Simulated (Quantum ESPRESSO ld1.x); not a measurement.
These are the eigenvalues of the occupied orbitals of an atom or ion with whole-number occupations (eV). Method: scalar-relativistic Kohn-Sham, LDA (Slater exchange, VWN5 correlation), spin-polarised, spherical densities, point nucleus; computed with ld1.x of Quantum ESPRESSO 7.5.

1s up: -132170
1s down: -132170
2s up: -30209.6
2s down: -30202.1
2p up: -25958.4
2p down: -25951.8
3s up: -11767.0
3s down: -11757.3
3p up: -10555.9
3p down: -10546.6
3d up: -9734.28

Which element is it, and in what charge state? The configuration may be excited. Open shells, if any, are filled with parallel spins first.

Answer. Z = 95, americium, charge +76: Am76+ in [Ar] 3d1. The list shows which subshells hold electrons but not how many an open one holds; the 1s level, -4857.2 hartree, gives Z - s = 98.6 by -(Z - s)^2/2, which with screening and relativity narrows Z to a few neighbours, and the depths of the outer levels then fix element, charge and occupations together.

Cost: the calculation behind this took 0.72 s on one thread (processor not recorded).
